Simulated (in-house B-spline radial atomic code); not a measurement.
The bohrium ion Bh³⁺: 2s2 2p6 3s2 3p6 3d10 4s2 4p6 4d10 4f14 5s2 5p6 5d10 5f14 6s2 6p6 6d4 7s2 (with a hole in an inner shell)

Computed with an all-electron radial atomic-structure program (B-spline basis): Dirac-Hartree-Fock, average of configuration, Fermi nucleus of rms radius 5.97332 fm.

Effective charges: Z_r = [3n² - l(l+1)]/(2<r>) from the radius, Z_e = n√(-2ε) from the energy, and Slater's rules. Values are occupation-weighted means over j. An effective charge above Z reflects the relativistic contraction of the inner shells.

| shell | electrons | ε (eV) | <r> (bohr) | Z_r | Z_e | Slater |
| --- | --- | --- | --- | --- | --- | --- |
| 2s | 2 | -35307 | 0.04322 | 138.82 | 101.88 | 104.55 |
| 2p | 6 | -28723 | 0.04199 | 119.07 | 91.89 | 104.55 |
| 3s | 2 | -9540 | 0.1135 | 118.96 | 79.44 | 97.75 |
| 3p | 6 | -7698.1 | 0.1195 | 104.64 | 71.36 | 97.75 |
| 3d | 10 | -5993 | 0.112 | 93.73 | 62.96 | 87.85 |
| 4s | 2 | -2757 | 0.2433 | 98.65 | 56.94 | 81.25 |
| 4p | 6 | -2135.7 | 0.2646 | 86.93 | 50.11 | 81.25 |
| 4d | 10 | -1500 | 0.2763 | 76.01 | 42.00 | 69.85 |
| 4f | 14 | -953.96 | 0.2637 | 68.26 | 33.49 | 58.45 |
| 5s | 2 | -736.65 | 0.4873 | 76.95 | 36.79 | 51.35 |
| 5p | 6 | -525.4 | 0.5478 | 66.63 | 31.07 | 51.35 |
| 5d | 10 | -297.64 | 0.628 | 54.94 | 23.39 | 37.85 |
| 6s | 2 | -160.92 | 1.019 | 53.01 | 20.63 | 19.35 |
| 6p | 6 | -100.22 | 1.233 | 42.98 | 16.28 | 19.35 |
| 5f | 14 | -99.266 | 0.7708 | 40.87 | 13.51 | 26.45 |
| 6d | 4 | -43.227 | 1.71 | 29.82 | 10.69 | 7.95 |
| 7s | 2 | -37.736 | 2.361 | 31.13 | 11.66 | 6.45 |

The least bound orbital is 7s1/2 at -37.74 eV, and it is also the most diffuse (<r> = 2.361 bohr). The part-filled 6d shell lies below the filled 7s shell in orbital energy.

Spin-orbit splittings of the orbital energies (j = l + 1/2 above j = l - 1/2 when positive): 2p 9012 eV, 3p 2179 eV, 3d 396.4 eV, 4p 619.7 eV, 4d 107.1 eV, 4f 30.81 eV, 5p 171.3 eV, 5d 26.17 eV, 6p 35.64 eV, 5f 5.162 eV, 6d 2.561 eV.

Timing: the run behind this needed 2 s of wall time on one thread (processor not recorded).
